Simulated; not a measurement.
Reactions of `CC=C=C[SiH3]`.

Isolated molecules relaxed with PBE0-D4/def2-TZVP; ΔE leaves out vibrations. CCSD(T)/CBS adds triple-zeta CCSD(T) − MP2 to the extrapolated MP2 energy (def2 sets, frozen cores). This one scheme is used for every species, atoms too. For atomizations the MP2-based limit and the directly extrapolated one differ by several kJ/mol either way, and by 10 to 25 for some Ge, Se and Sn compounds, so smaller differences from it don't rank the levels. DFT in def2-TZVPP. Open shells (•) are unrestricted, without spin–orbit coupling. Spin–orbit coupling would lower the free atoms: a little for C, Si. Elements past krypton have def2 core potentials. Bonds to In are less sure, by a few kJ/mol each and by 10 to 20 or more in all where they break to atoms, as the def2 sets lack core-valence functions. Each species was taken in one conformer, which may not be the lowest.

```tsv
reaction	PBE-D4 (eV)	r2SCAN-D4 (eV)	CCSD(T)/CBS(def2) (eV)
`CC=C=C[SiH3]` + `[OH][In]([OH])[Cl]` → `[OH][In]([Cl])[O][SiH3]` + `C=C=CC`	-0.71	-0.85	-0.92
`CC=C=C[SiH3]` → `C#CC[SiH2]C`	-0.08	-0.13	-0.29
`CC=C=C[SiH3]` + `CCN` → `CCNC` + `C=C=C[SiH3]`	0.34	0.34	0.35
`CC=C=C[SiH3]` → `C=CC(=C)[SiH3]`	-0.28	-0.28	-0.40
`CC=C=C[SiH3]` + H₂ → `C=C=C[SiH3]` + CH₄	-0.60	-0.65	-0.63
`CC=C=C[SiH3]` → `C=C=CC` + `[SiH2]`	2.60	2.78	2.56
`CC=C=C[SiH3]` → 4 C• + 8 H• + Si•	53.65	52.82	52.52
`CC=C=C[SiH3]` → `CCC1=C[SiH2]1`	0.16	0.17	0.14
`CC=C=C[SiH3]` → `CC#CC[SiH3]`	0.13	0.12	-0.01
`CC=C=C[SiH3]` + `COB(O)O` → `COB(O)O[SiH3]` + `C=C=CC`	-0.54	-0.65	-0.67
```

Largest T1 diagnostic: 0.016, for `[OH][In]([OH])[Cl]`.

Wall-clock times of runs on species here (2 to 13 atoms): PBE-D4/def2-TZVPP single point (16 runs), 0.1 to 4.6 s each on 2 to 4 threads, plus one NVIDIA H100 GPU for one of the runs; PBE0-D4/def2-TZVP vibrational analysis (12 runs), 0.15 s to 4.5 min each on 2 to 4 threads. They ran on various AMD EPYC, Arm Neoverse and Intel Xeon processors (where recorded). Some hosts and some GPUs were shared, so the times are rough. The program was a development build.
